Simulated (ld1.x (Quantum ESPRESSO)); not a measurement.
## PBE TM dataset for P, non-relativistic all-electron reference.

ld1.x (Quantum ESPRESSO) 7.5 input, shortened:

```
&input
   title='P', zed=15., rel=0, dft='PBE', iswitch=3,
   config='[Ne] 3s2 3p3 3d-2'
 /
 &inputp
   pseudotype=2, tm=.true., lloc=0,
   nlcc=.true., new_core_ps=.true., rcore=0.60
 /
3
3P  2  1   3.00   0.00  1.20  1.20  0.0
3D  3  2  -2.00  -0.10  1.55  1.55  0.0
3S  1  0   2.00   0.00  1.50  1.50  0.0
 &test
   configts(1)='3s2 3p3'
 /
```

All-electron outer shells of the reference configuration (PBE, non-relativistic, ld1.x):

```tsv
shell	level (eV)	outermost node (bohr)	outermost maximum (bohr)
2p	-124.51	–	0.36
3s	-13.90	0.66	1.58
3p	-5.52	0.64	1.83
```

Question: Does the generator finish with these settings?

Answer: Yes, a potential is produced and its reference levels are reproduced.

Question: Estimate the cutoffs (Ry, on a coarse ladder) from which the occupation-weighted sum of valence levels, in a spherical-Bessel basis at the reference potential, stays within 10 and 1 mRy of its value at 400 Ry.

Answer: 70 Ry and 90 Ry.

Question: What does a ghost test show?

Answer: No extra level below or beside the all-electron valence levels (p, d, s, f tested).

Question: Which valence shell sets the plane-wave cutoff?

Answer: 3p: its level needs 80 Ry to come within 1 mRy, against 45 Ry for 3s.

Question: Tests: 3s2 3p2; 3s2 3p1; 3s2 3p0; 3s0 3p5; 3s1 3p4; 3s2 3p3.3; 3s1 3p3. Which has the largest error in its energy relative to the reference configuration, and how large is it?

Answer: 3s2 3p0, with +45 meV (all-electron minus pseudo) on +58.65 eV.

The run behind this needed 0.64 s on one thread (processor not recorded).
